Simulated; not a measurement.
Th LXXVII, configuration [Ne] 3s2 3p2. Calculated with a radial shooting solver on a logarithmic mesh with Libxc functionals: scalar-relativistic Kohn-Sham, PBE, spin-polarised, spherical densities, point nucleus; open shells are filled with parallel spins first (spin-orbit coupling, left out, can overturn this in heavy ions).

Normalised radial functions P(r) = r R(r), r in bohr:

```
   r/bohr * 2p down (the largest magnitude, 4.16, reaches the edge; | marks zero)
 0.001054 |*
 0.001179 |*
 0.001308 |*
 0.001452 |*
 0.001624 |*
 0.001802 |*
 0.001999 |*
 0.002236 | *
 0.002481 | *
 0.002753 | *
 0.003079 |  *
 0.003417 |  *
 0.003821 |   *
  0.00424 |    *
 0.004705 |     *
 0.005263 |      *
 0.005839 |       *
 0.006479 |        *
 0.007247 |          *
 0.008042 |           *
 0.008923 |             *
 0.009981 |                *
  0.01107 |                  *
  0.01239 |                     *
  0.01374 |                        *
  0.01525 |                           *
  0.01706 |                               *
  0.01893 |                                   *
    0.021 |                                      *
  0.02349 |                                          *
  0.02607 |                                             *
  0.02916 |                                                 *
  0.03235 |                                                   *
   0.0359 |                                                     *
  0.04015 |                                                      *
  0.04455 |                                                      *
  0.04943 |                                                     *
  0.05529 |                                                  *
  0.06135 |                                               *
  0.06808 |                                          *
  0.07614 |                                     *
  0.08449 |                               *
   0.0945 |                         *
   0.1049 |                   *
   0.1164 |              *
   0.1301 |         *
   0.1444 |      *
   0.1602 |   *
   0.1792 | *
   0.1989 |*
   0.2207 |*
   0.2468 *
   0.2739 *
   0.3063 *
   0.3399 *
   0.3771 *
   0.4218 *
   0.4681 *
```

2p down: eigenvalue -23926 eV, 0 radial nodes, <r> = 0.0541 bohr, 90 % of the charge inside 0.0882 bohr.

The calculation behind this needed 0.16 s on one thread (processor not recorded).
